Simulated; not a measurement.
## cubic cage (HSiO1.5)7(isopropylSiO1.5) (charge 0, multiplicity 1)

These are the program with PBE0-D3(BJ)/def2-SVP // PBE-D3(BJ)/def2-SVP values and carry that method's errors.

| Quantity | Result |
|---|---|
| HOMO | -8.46 eV |
| dipole moment | 1.12 D |
| LUMO | 0.54 eV |
| HOMO–LUMO gap | 8.99 eV |
| total energy | -3339.0948 Ha |
| cost | around 17 core-minutes (rough) |

```xyz
37

Si     1.2695    -0.1469     0.7951
Si    -1.0111     2.1107     0.8136
Si    -3.2621    -0.1402     0.7732
Si    -1.0015    -2.3955     0.7413
Si     1.2591    -0.0879    -2.3983
Si    -0.9994     2.1658    -2.3718
Si    -3.2533    -0.0924    -2.4169
Si    -0.9983    -2.3453    -2.4459
O      0.3357     1.1970     1.1201
O      0.3634    -1.5177     1.0784
O      1.7269    -0.1154    -0.8084
O     -2.3809     1.2227     1.1240
O     -1.0110     2.6084    -0.7716
O     -2.3557    -1.4962     1.0825
O     -3.7191    -0.1200    -0.8234
O     -1.0095    -2.8377    -0.8603
O      0.3630     1.2772    -2.7041
O      0.3597    -1.4399    -2.7492
O     -2.3548     1.2708    -2.7186
O     -2.3578    -1.4465    -2.7661
H     -1.0035     3.3033     1.6910
H     -4.4739    -0.1633     1.6227
H     -1.0118    -3.6175     1.5773
H      2.4640    -0.0748    -3.2587
H     -0.9978     3.3853    -3.2107
H     -4.4600    -0.0765    -3.2737
H     -0.9910    -3.5381    -3.3222
C      2.7772    -0.1319     1.8932
C      3.6240     1.1257     1.6349
C      2.3798    -0.2809     3.3712
H      3.3641    -1.0276     1.5875
H      4.5445     1.1184     2.2555
H      3.0575     2.0454     1.8900
H      3.9307     1.2048     0.5725
H      1.7558     0.5747     3.7039
H      1.7996    -1.2083     3.5496
H      3.2786    -0.3098     4.0222
```
